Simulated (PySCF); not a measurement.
Al(Cl)(OH)2(NH3) (AlClH5NO2), SMILES N.[Al]([OH])([OH])[Cl] (of its parts, which are bonded in the computed structure), neutral, multiplicity 1.

Coordinates come from a r2SCAN-D4/def2-SVP optimisation. The structure was generated by enumeration; whether it is a known compound was not checked. Other conformers were not sampled.

Two levels are set side by side: PBE/def2-TZVP (PySCF) and B3LYP/def2-TZVP (PySCF). Same geometry, gas phase. Differences are taken from unrounded values.

| quantity | PBE |
|---|---|
| orbital gap (eV) | 5.32 |
| highest occupied level (eV) | -6.22 |
| lowest empty level (eV) | -0.90 |
| dipole moment (D) | 3.59 |
| mean polarisability (bohr³) | 53.1 |

**Question.** These are the PBE values. What does B3LYP give? (Estimate from the structure and the level; the computed values follow.)

**Answer.** 
```tsv
quantity	B3LYP	PBE minus B3LYP
orbital gap (eV)	7.14	-1.82
highest occupied level (eV)	-7.57	1.34
lowest empty level (eV)	-0.43	-0.48
dipole moment (D)	3.55	0.04
mean polarisability (bohr³)	50.6	2.5
```

PBE's occupied levels lie high since its potential decays too fast outside the molecule; exact exchange lowers them and widens the gap. Loosely held outer electrons make PBE densities more polarisable. Differences between two approximate levels are no errors against the true value.

Rough cost on one machine, each run with all the roots and properties that it gave: B3LYP against PBE within a factor of 2.
